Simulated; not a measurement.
Input (wB97X-V/def2-TZVPD):

Input:
```yaml
crystal:
  periodic: [false, false, false]
  atoms:
    - {symbol: In, position_ang: [-0.00000000, -0.00000000, -0.61884241]}
    - {symbol: Cl, position_ang: [0.00000000, 0.00000000, 1.78372224]}
basis:
  gaussian:
    orbitals: def2-TZVPD
hamiltonian:
  xc: {name: wB97X-V}
total_charge: -1
magnetization: {spin_polarized: true, initial_magnetization: 1}
```

End of the output:

```
integrals: 0.05 GiB planned
782 factors; their error is unknown
integrals: 0.08 GiB planned
187 factors; integrals over basis functions are off by at most 4.4e-5 eV
mean field: 0.59 GiB planned
mean field evaluation 1: about -17695.4296 eV, gradient 1.6e1 eV
mean field evaluation 2: about -17696.1031 eV, gradient 1.3e1 eV
mean field evaluation 4: about -17696.6688 eV, gradient 4.9e-1 eV
mean field evaluation 8: about -17696.7291 eV, gradient 3.4e-2 eV
mean field evaluation 16: about -17696.7292 eV, gradient 2.1e-4 eV
mean field -17696.72918499 eV, -650.3428022746 hartree, gradient 4.5e-5 eV, S^2 0.755347; 2 other end points of the search recorded, 0 dependent functions left out
reference -17696.72918438 eV, -650.3428022521 hartree; 20, 19 occupied and 82, 83 virtual orbitals, 782 factors
Total energy: -17696.72918438 eV, -650.3428022521 hartree
```
